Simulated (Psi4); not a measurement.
H₇Ge₃, doublet, at the geometry of the source list; WB97X/3-21G run with Psi4.

This input is right and runs as meant.

Input for Psi4:
```
memory 2 GB

molecule mol {
0 2
Ge
Ge 1 2.455311
Ge 2 2.459059 1 109.405276
H  1 1.514518 2 116.472950 3 89.651193
H  1 1.512415 4 103.671494 2 126.445272
H  1 1.508372 5 102.880012 4 -107.510033
H  2 1.583967 1 98.134198 6 108.943787
H  3 1.509843 2 116.704052 7 -8.373410
H  3 1.514255 8 103.247874 7 130.554463
H  3 1.514416 8 104.169279 9 107.095436
}

set {
  basis 3-21g
  reference uks
}

energy('wb97x')
print_variables()
```

It converges to -6205.11555 Eh.

Edit:
```diff
   reference uks
+  maxiter 3
 }
```

Task: Predict the outcome of the edited job.

Result: maxiter is too small. The run doesn't converge: `Could not converge SCF iterations in 3 iterations.`.

Edit:
```diff
   reference uks
+  scf_type conv
 }
```

Task: What happens when this is run?

Result: scf_type has a value that isn't offered. The program stops before any SCF cycle: `Fatal Error: CONV is not a valid choice`.

Edit:
```diff
 H  1 1.514518 2 116.472950 3 89.651193
-H  1 1.512415 4 103.671494 2 126.445272
+H  1 1.512415 4 1.809409 2 126.445272
 H  1 1.508372 5 102.880012 4 -107.510033
```

Task: What does the program do after this edit?

Result: The angle in row 5 of the Z-matrix is in radians. The program stops before any SCF cycle: `qcelemental.exceptions.ValidationError: Following atoms are too close: [(3, np.int64(4), np.float64(0.04783973876649173))]`.

Edit:
```diff
 H  3 1.514416 8 104.169279 9 107.095436
+symmetry d2h
 }
```

Task: What happens when this is run?

Result: A point group was forced that the molecule lacks. The program stops before any SCF cycle: `Fatal Error: User specified point group (D2h) is not a subgroup of the highest`.
